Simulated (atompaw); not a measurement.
**How hard is this californium (Cf) PAW (atompaw) potential?**

atompaw 4.2.0.5 input, output lines left out:

```
Cf 98
LDA-PW scalarrelativistic loggrid 2001 logderivrange -6 5 276
7 7 6 5 0 0
7 1 0
6 2 0.5
5 3 9.5
0 0 0
c
c
c
c
c
v
v
c
c
c
c
v
v
c
c
c
v
c
v
3
3.00 2.35 2.30 2.60
n
n
y
0.2
n
y
0.55
n
custom rrkj vanderbiltortho sinc
bessel
2.25
2.00
2.40
3.00
3.00
3.00
1.60
1.60
```

The pseudo-atom Hamiltonian at the reference potential is diagonalised in spherical Bessel functions j_l(qr) that vanish at 20 bohr, with q² up to the cutoff. All-electron valence levels (Ry): 6s -4.3013, 7s -0.3361, 6p -1.9019, 7p -0.0796, 6d -0.1098, 5f -0.4668.

Problem. How do the lowest levels (Ry) of each channel move with the cutoff, and are there ghosts?

Solution.

```csv
cutoff (Ry),s #1,s #2,p #1,p #2,p #3,d #1,d #2,f #1,Σ f·Δε (mRy)
8,-4.2859,-0.3173,-1.8769,-0.0555,0.0606,-0.1058,0.0558,0.0974,5580.7
12,-4.3007,-0.3288,-1.8987,-0.0732,0.0534,-0.1097,0.0554,0.0974,5395.6
18,-4.3010,-0.3348,-1.9015,-0.0792,0.0512,-0.1098,0.0554,0.0973,5365.0
25,-4.3012,-0.3360,-1.9019,-0.0795,0.0511,-0.1098,0.0554,0.0664,5066.4
35,-4.3012,-0.3360,-1.9019,-0.0796,0.0511,-0.1098,0.0554,-0.3611,1005.0
50,-4.3012,-0.3361,-1.9019,-0.0796,0.0511,-0.1098,0.0554,-0.4634,32.3
60,-4.3013,-0.3361,-1.9019,-0.0796,0.0511,-0.1098,0.0554,-0.4653,14.4
80,-4.3013,-0.3361,-1.9019,-0.0796,0.0511,-0.1098,0.0554,-0.4665,3.2
100,-4.3013,-0.3361,-1.9019,-0.0796,0.0511,-0.1098,0.0554,-0.4667,1.4
120,-4.3013,-0.3361,-1.9019,-0.0796,0.0511,-0.1098,0.0554,-0.4668,0.5
160,-4.3013,-0.3361,-1.9019,-0.0796,0.0511,-0.1098,0.0554,-0.4668,0.2
400,-4.3013,-0.3361,-1.9019,-0.0796,0.0511,-0.1098,0.0554,-0.4668,0.0
```

Result: no extra level below or beside the all-electron valence levels (s, p, d, f tested); 10 mRy is reached at 80 Ry and 1 mRy at 120 Ry.

Timing: the atompaw run behind this took 8.7 s on one thread (processor not recorded).
